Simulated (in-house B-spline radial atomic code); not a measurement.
Ionisation energies along the 42-electron series, configuration [Kr] 4d6, as differences of self-consistent energies. NIST's values go from ground level to ground level; the uncertainty of those that are theory runs from under 0.1 % in few-electron ions to several per cent in heavy many-electron ones. Computed with a radial B-spline atomic code at the basis-set limit: non-relativistic Hartree-Fock, average of the configuration, point nuclei.

This level leaves out relativity, spin-orbit splitting included, which matters for heavy ions.

```tsv
ion	configuration after	ionisation energy (eV)	IE/(q+1)² (eV)	-ε less Coulomb ΔSCF (eV)	tabulated value (eV)	tabulated kind	computed minus tabulated (eV)
Ir35+	[Kr] 4d5	1557.3	1.2016	1.2948	1548	tabulated theory	9.3
Pt36+	[Kr] 4d5	1633.3	1.1931	1.2979	1624	tabulated theory	9.3
Au37+	[Kr] 4d5	1711.1	1.1849	1.3009	1702	tabulated theory	9.1
Hg38+	[Kr] 4d5	1790.5	1.1772	1.3038	1780	tabulated theory	10.5
Tl39+	[Kr] 4d5	1871.7	1.1698	1.3067	1862	tabulated theory	9.7
Pb40+	[Kr] 4d5	1954.6	1.1628	1.3095	1945	tabulated theory	9.6
Bi41+	[Kr] 4d5	2039.2	1.156	1.3123	2029	tabulated theory	10.2
Po42+	[Kr] 4d5	2125.6	1.1496	1.315	2115	tabulated theory	10.6
At43+	[Kr] 4d5	2213.6	1.1434	1.3176	2203	tabulated theory	10.6
Rn44+	[Kr] 4d5	2303.3	1.1374	1.3202	2293	tabulated theory	10.3
Fr45+	[Kr] 4d5	2394.8	1.1318	1.3228	2384	tabulated theory	10.8
Ra46+	[Kr] 4d5	2488.0	1.1263	1.3252	2477	tabulated theory	11.0
```

Timing: 24 timed runs behind this took 0.04 to 0.14 s of wall time each (median 0.07 s), on one thread (processor not recorded).
